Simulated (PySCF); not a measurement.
Al(F)(OMe)(SiH3) (CH6AlFOSi), SMILES [SiH3][Al]([F])[O]C. Atoms are numbered in the order given.

```xyz
11

Al    -0.3252     0.0707    -0.0258
F     -1.9528     0.3281    -0.3056
O      0.4916    -1.0678    -0.9660
C      0.2996    -1.9768    -2.0121
H      0.5572    -3.0000    -1.6850
H     -0.7435    -1.9895    -2.3785
H      0.9559    -1.7266    -2.8648
Si     0.8554     1.3184     1.6883
H      0.9981     2.7509     1.2844
H      2.2201     0.7565     1.9116
H      0.1089     1.2830     2.9822
```

Coordinates come from a B3LYP-D3(BJ)/def2-SVP optimisation. The structure was generated by enumeration; whether it is a known compound was not checked. The values are those of a single conformer.

These are PBE/def2-TZVP (PySCF) values and carry that method's errors.

ESP charges are fitted to the potential on shells at 1.4 to 2.0 van der Waals radii. Atomic charges (e):

```
atom  Löwdin    IAO  Mulliken  meta-Löwdin  ESP fit
----  ------  -----  --------  -----------  -------
Al1    -0.09   1.08      0.55         0.98     0.97
F2     -0.02  -0.55     -0.32        -0.52    -0.42
O3      0.10  -0.62     -0.27        -0.59    -0.47
C4     -0.37  -0.20     -0.21        -0.12    -0.11
H5      0.11   0.14      0.12         0.11     0.09
H6      0.11   0.13      0.12         0.10     0.08
H7      0.11   0.14      0.12         0.11     0.09
Si8     0.09   0.10     -0.09         0.05    -0.41
H9     -0.01  -0.07     -0.01        -0.05     0.07
H10    -0.01  -0.07      0.00        -0.05     0.06
H11    -0.01  -0.07     -0.01        -0.05     0.06
```
